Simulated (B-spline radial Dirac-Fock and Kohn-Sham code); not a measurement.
# Magnetic form factor of the 4d shell of Sg⁶⁹⁺

System: the Sg⁶⁹⁺ ion, configuration 1s2 2s2 2p6 3s2 3p6 3d10 4s2 4p6 4d1 (predicted ground configuration).

Level of theory: relativistic Hartree-Fock (Dirac-Fock) wave functions, averaged over the configuration; a radial finite-basis atomic code. ⟨j_K⟩ is the integral of the 4d radial density with the spherical Bessel function j_K(4πsr), s = sin θ/λ.

| s (Å⁻¹) | ⟨j0⟩ | ⟨j2⟩ | ⟨j4⟩ |
| --- | --- | --- | --- |
| 0 | 1.0000 | 0.0000 | 0.0000 |
| 0.05 | 0.9987 | 0.0005 | 0.0000 |
| 0.1 | 0.9948 | 0.0021 | 0.0000 |
| 0.15 | 0.9883 | 0.0047 | 0.0000 |
| 0.2 | 0.9792 | 0.0083 | 0.0000 |
| 0.25 | 0.9677 | 0.0128 | 0.0001 |
| 0.3 | 0.9538 | 0.0183 | 0.0001 |
| 0.35 | 0.9376 | 0.0247 | 0.0002 |
| 0.4 | 0.9192 | 0.0318 | 0.0004 |
| 0.45 | 0.8987 | 0.0397 | 0.0006 |
| 0.5 | 0.8763 | 0.0483 | 0.0009 |
| 0.6 | 0.8262 | 0.0671 | 0.0018 |
| 0.7 | 0.7702 | 0.0875 | 0.0032 |
| 0.8 | 0.7097 | 0.1088 | 0.0052 |
| 0.9 | 0.6461 | 0.1303 | 0.0080 |
| 1 | 0.5807 | 0.1512 | 0.0116 |
| 1.1 | 0.5151 | 0.1708 | 0.0161 |
| 1.2 | 0.4504 | 0.1886 | 0.0215 |
| 1.4 | 0.3285 | 0.2166 | 0.0348 |
| 1.6 | 0.2223 | 0.2324 | 0.0508 |

Radial moments of the shell: ⟨r²⟩ = 0.07106, ⟨r⁴⟩ = 0.007344, ⟨r⁶⟩ = 0.0009837 in powers of bohr.

Values without a named source are computed, but for edge energies of neutral atoms, which are taken from tables.
